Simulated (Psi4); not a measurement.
CN, charge -1, singlet, geometry from GFN2-xTB (a state made from the parent by changing its charge) (a gas-phase anion, which may not be bound at this level); WB97X-V/cc-pVDZ (Psi4).

Here is a job for Psi4.
```
memory 2 GB

molecule {
-1 1
C    -0.00000000   -0.00000000   -0.64624071
N     0.00000000    0.00000000    0.55392061
}

set {
  basis cc-pvdz
  scf_type pk
  puream true
  d_convergence 1e-8
  dft_radial_points 99
  dft_spherical_points 590
}

energy('wb97x-v')
print_variables()
```

Output, abridged:

```
   => Loading Basis Set <=

    Name: CC-PVDZ
    Role: ORBITAL
    Keyword: BASIS

         ---------------------------------------------------------
                                   SCF
               by Justin Turney, Rob Parrish, Andy Simmonett
                          and Daniel G. A. Smith
                              RKS Reference
         ---------------------------------------------------------

  ==> Geometry <==

    Molecular point group: c2v
    Full point group: C_inf_v

    Geometry (in Angstrom), charge = -1, multiplicity = 1:

       Center              X                  Y                   Z               Mass
    ------------   -----------------  -----------------  -----------------  -----------------
         C            0.000000000000     0.000000000000    -0.646306193581    12.000000000000
         N            0.000000000000     0.000000000000     0.553855126419    14.003074004430

  Running in c2v symmetry.

  Rotational constants: A = ************  B =      1.81108  C =      1.81108 [cm^-1]
  Rotational constants: A = ************  B =  54294.77150  C =  54294.77150 [MHz]
  Nuclear repulsion =   18.518712841153722

  Charge       = -1
  Multiplicity = 1
  Electrons    = 14
  Nalpha       = 7
  Nbeta        = 7

  ==> Algorithm <==

  SCF Algorithm Type is PK.
  DIIS enabled.
  MOM disabled.
  Fractional occupation disabled.
  Guess Type is SAD.
  Energy threshold   = 1.00e-06
  Density threshold  = 1.00e-08
  Integral threshold = 1.00e-12

  ==> Primary Basis <==

  Basis Set: CC-PVDZ
    Blend: CC-PVDZ
    Number of shells: 12
    Number of basis functions: 28
    Number of Cartesian functions: 30
    Spherical Harmonics?: true
    Max angular momentum: 2

  ==> DFT Potential <==

   => LibXC <=

    Version 7.1.2
    S. Lehtola, C. Steigemann, M. J. T. Oliveira, and M. A. L. Marques,  SoftwareX 7, 1–5 (2018) (10.1016/j.softx.2017.11.002)

   => Composite Functional: WB97X-V <=

    wB97X-V Hyb-GGA Exchange-Correlation Functional

    N. Mardirossian and M. Head-Gordon,  Phys. Chem. Chem. Phys. 16, 9904–9924 (2014) (10.1039/C3CP54374A)

    Deriv               =              1
    GGA                 =           TRUE
    Meta                =          FALSE

    Exchange Hybrid     =           TRUE
    MP2 Hybrid          =          FALSE

   => Exchange-Correlation Functionals <=

    1.0000   wB97X-V range-separated functional

   => Exact (HF) Exchange <=

    0.8330            HF,LR [omega = 0.3000]
    0.1670               HF

   => LibXC Density Thresholds  <==

    XC_HYB_GGA_XC_WB97X_V:  1.00E-14

   => VV10 Non-Local Parameters <=

    VV10 B              =     6.0000E+00
    VV10 C              =     1.0000E-02

   => Molecular Quadrature <=

    Radial Scheme          =       TREUTLER
    Pruning Scheme         =           NONE
    Nuclear Scheme         =       TREUTLER

    Blocking Scheme        =         OCTREE
    BS radius alpha        =              1
    Pruning alpha          =              1
    Radial Points          =             99
    Spherical Points       =            590
    Total Points           =         110243
    Total Blocks           =            906
    Max Points             =            256
    Max Functions          =             28
    Weights Tolerance      =       1.00E-15

  ==> Integral Setup <==

  Using in-core PK algorithm.
   Calculation information:
      Number of atoms:                   2
      Number of AO shells:              12
      Number of primitives:             44
      Number of atomic orbitals:        30
      Number of basis functions:        28

      Integral cutoff                 1.00e-12
      Number of threads:                 1

  Performing in-core PK
  Using 247863 doubles for integral storage.
  We computed 3081 shell quartets total.
  Whereas there are 3081 unique shell quartets.

  Computing range-separated integrals for PK
  We computed 3081 wK shell quartets total.
  Whereas there are 3081 wK unique shell quartets.

  ==> DiskJK: Disk-Based J/K Matrices <==

    J tasked:                  Yes
    K tasked:                  Yes
    wK tasked:                 Yes
    Omega:               3.000E-01
    Schwarz Cutoff:          1E-12

  Minimum eigenvalue in the overlap matrix is 1.1333519332E-02.
  Reciprocal condition number of the overlap matrix is 3.6596753936E-03.
    Using symmetric orthogonalization.

  ==> Pre-Iterations <==

  SCF Guess: Superposition of Atomic Densities via on-the-fly atomic UHF (no occupation information).

   -------------------------
    Irrep   Nso     Nmo
   -------------------------
     A1        14      14
     A2         2       2
     B1         6       6
     B2         6       6
   -------------------------
    Total      28      28
   -------------------------

  ==> Iterations <==

                        Total Energy        Delta E     RMS |[F,P]|

   @RKS iter SAD:   -91.84585851871066   -9.18459e+01   0.00000e+00
   @RKS iter   1:   -92.70061831428895   -8.54760e-01   2.71559e-02 DIIS/ADIIS
   @RKS iter   2:   -92.73442020787097   -3.38019e-02   2.48986e-02 DIIS/ADIIS
   @RKS iter   3:   -92.80101538031377   -6.65952e-02   7.39820e-03 DIIS/ADIIS
   @RKS iter   4:   -92.80772430879074   -6.70893e-03   1.16977e-03 DIIS/ADIIS
   @RKS iter   5:   -92.80787628217757   -1.51973e-04   9.43624e-05 DIIS
   @RKS iter   6:   -92.80787774542266   -1.46325e-06   1.64072e-05 DIIS
   @RKS iter   7:   -92.80787779804903   -5.26264e-08   1.52214e-06 DIIS
   @RKS iter   8:   -92.80787779904252   -9.93481e-10   3.19080e-07 DIIS
   @RKS iter   9:   -92.80787779905894   -1.64277e-11   1.87621e-08 DIIS
   @RKS iter  10:   -92.80787779905906   -1.13687e-13   2.45633e-09 DIIS
  Energy and wave function converged.

  ==> Post-Iterations <==

   Electrons on quadrature grid:
      Ntotal   =   13.9999999991 ; deviation = -9.112e-10

    Orbital Energies [Eh]
    ---------------------

    Doubly Occupied:

[...]
       5A1    -0.096779

    Virtual:

[...]
    Final Occupation by Irrep:
             A1    A2    B1    B2
    DOCC [     5,    0,    1,    1 ]
    NA   [     5,    0,    1,    1 ]
    NB   [     5,    0,    1,    1 ]

  @RKS Final Energy:   -92.80787779905906

   => Energetics <=

    Nuclear Repulsion Energy =             18.5187128411537216
    One-Electron Energy =                -166.1468559080055343
    Two-Electron Energy =                  63.4541461455452804
    DFT Exchange-Correlation Energy =      -8.6917688155001969
    Empirical Dispersion Energy =           0.0000000000000000
    VV10 Nonlocal Energy =                  0.0578879377476598
    Total Energy =                        -92.8078777990590567

Computation Completed

Properties will be evaluated at   0.000000,   0.000000,   0.000000 [a0]

Properties computed using the SCF density matrix

 Multipole Moments:

 ------------------------------------------------------------------------------------
     Multipole            Electronic (a.u.)      Nuclear  (a.u.)        Total (a.u.)
 ------------------------------------------------------------------------------------

 L = 1.  Multiply by 2.5417464519 to convert [e a0] to [Debye]
 Dipole X            :          0.0000000            0.0000000            0.0000000
 Dipole Y            :          0.0000000            0.0000000            0.0000000
 Dipole Z            :          0.2967296           -0.0016087            0.2951210
 Magnitude           :                                                    0.2951210

 ------------------------------------------------------------------------------------

  Variable Map:
  ----------------------------------------------------------------------------
[...]
  Array Variable Map:
  ----------------------------------------------------------------------------
[...]
[...]
```
